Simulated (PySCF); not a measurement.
# Assignment exercise: C$_{5}$H$_{10}$Si$_{2}$

Geometry:
| atom | x (Å) | y (Å) | z (Å) |
| --- | --- | --- | --- |
| C1 | -0.683 | 2.341 | 0.064 |
| C2 | -0.734 | 1.013 | -0.022 |
| C3 | -1.668 | 0.300 | -0.877 |
| C4 | -1.612 | -1.030 | -0.872 |
| C5 | -0.607 | -1.710 | 0.002 |
| Si6 | 0.337 | -0.278 | 0.864 |
| Si7 | 2.594 | -0.180 | 0.375 |
| H8 | -1.348 | 2.979 | -0.500 |
| H9 | 0.022 | 2.840 | 0.706 |
| H10 | -2.372 | 0.856 | -1.481 |
| H11 | -2.268 | -1.641 | -1.477 |
| H12 | -1.118 | -2.375 | 0.700 |
| H13 | 0.035 | -2.350 | -0.608 |
| H14 | 0.001 | -0.278 | 2.302 |
| H15 | 3.277 | 0.792 | 1.230 |
| H16 | 3.261 | -1.468 | 0.595 |
| H17 | 2.876 | 0.200 | -1.011 |

How the numbers were obtained: σ from GIAO-PBE0/pcSseg-1, structure optimised with GFN2-xTB, in PySCF 2.14.0 with density-fitted response routines (non-relativistic, one computed conformer, averaged over atoms made equivalent by symmetry, fast rotation or ring inversion, no solvent model).

Scale: TMS for ¹³C and ¹H (reference shieldings calculated alike).

Problem. Assign these signals to the numbered atoms. ¹³C{¹H} NMR (computed): δ 157.1 (C), 147.4 (CH), 146.6 (CH), 130.4 (CH2), 20.4 (CH2).

Solution. 
157.1 → C2, fully substituted alkene carbon: the olefinic region
147.4 → C3, alkene CH: the olefinic region
146.6 → C4, alkene CH
130.4 → C1, terminal =CH2 carbon: an sp2 carbon of a C=C bond
20.4 → C5, allylic sp3 CH2 bonded to Si

C3 and C4 lie closer than the usual error of such a calculation, so a measured spectrum could show them in the other order.

Problem. Assign these signals to the numbered atoms. ¹H NMR (300 MHz, computed): δ 6.58 (m, 1H), 6.41 (m, 1H), 6.19 (br s, 1H), 5.68 (br s, 1H), 4.74 (m, 1H), 3.44 (d, 3H), 2.12 (m, 1H), 1.88 (m, 1H).

Solution. 
6.58 → H10, hydrogen on an alkene CH: attached to an sp2 carbon and in the plane of the double bond
6.41 → H11, hydrogen on an alkene CH
6.19 → H8, hydrogen on a terminal =CH2 carbon: olefinic region
5.68 → H9, hydrogen on a terminal =CH2 carbon
4.74 → H14, hydrogen on a silicon bonded to 2 C, Si, in a 5-membered ring
3.44 → H15/H16/H17, hydrogen on a silicon bonded to Si
2.12 → H12, hydrogen on an allylic sp3 CH2 bonded to Si: allylic position
1.88 → H13, hydrogen on an allylic sp3 CH2 bonded to Si

Shifts are as computed. Against solution values, carbons near 30 ppm lie about +3 ppm off and those near 130 ppm about +5 ppm. Of 1211 compounds with measured shifts, 218 miss one by over three times the rms of a fit or turn the order of signals round; such compounds aren't used in these exercises. No couplings were computed; multiplicities are counted from neighbouring protons, with m where these are inequivalent, close in shift, in a saturated or five-membered ring or joined by F or P, and br s for small geminal =CH2 splittings.

The PBE0/pcSseg-1 NMR shielding run behind this (17 atoms in its input) needed 26 s on one thread of Arm Neoverse V2, with a peak memory of 0.83 GiB. The host was shared with other jobs.
